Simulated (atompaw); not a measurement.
## Building the PAW (atompaw) potential for K (LDA (PW92), scalar-relativistic).

| Quantity | Value |
| --- | --- |
| Element | potassium |
| Generator | atompaw 4.2.0.5 |
| Type | PAW |
| Functional | LDA (PW92) |
| Relativity | scalar-relativistic |
| Frozen core | [Ne] |
| Valence charge | 9 |
| Reference configuration | 3s2 3p6 3d0.5 4s0.5 4p0 |
| Partial waves | 3s (bound): rc 1.75 bohr; 4s (bound): rc 1.80 bohr; 3p (bound): rc 1.55 bohr; 4p (bound, empty): rc 3.00 bohr; 3d (bound): rc 3.00 bohr; 3d channel at 0.75 Ry: rc 3.00 bohr |
| Local potential | ultrasoft scheme with l = 3 at 0 Ry, radius 2.60 bohr |
| Core correction | smooth core density matched at 2.05 bohr |
| Augmentation charge | besselshape compensation charge, radius 2.45 bohr; PAW radius 3.00 bohr; waves and projectors: custom rrkj gramschmidtortho |

All-electron outer shells of the reference configuration (LDA (PW92), scalar-relativistic, ld1.x):

| shell | level (eV) | outermost node (bohr) | outermost maximum (bohr) |
| --- | --- | --- | --- |
| 2s | -353.20 | 0.11 | 0.32 |
| 2p | -280.97 | – | 0.26 |
| 3s | -36.11 | 0.48 | 1.07 |
| 3p | -19.76 | 0.45 | 1.15 |
| 4s | -2.94 | 1.58 | 3.93 |
| 4p | -1.29 | 1.87 | 5.64 |
| 3d | -0.42 | – | 7.34 |

**Question.** Does this generation succeed?

**Answer.** No. atompaw 4.2.0.5 stopped with "atompaw: The overlap operator has at least one negative eigenvalue!": the overlap operator built from these waves and projectors is not positive definite.

Time and hardware: the atompaw run behind this lasted 24 s of wall time on one thread (processor not recorded).
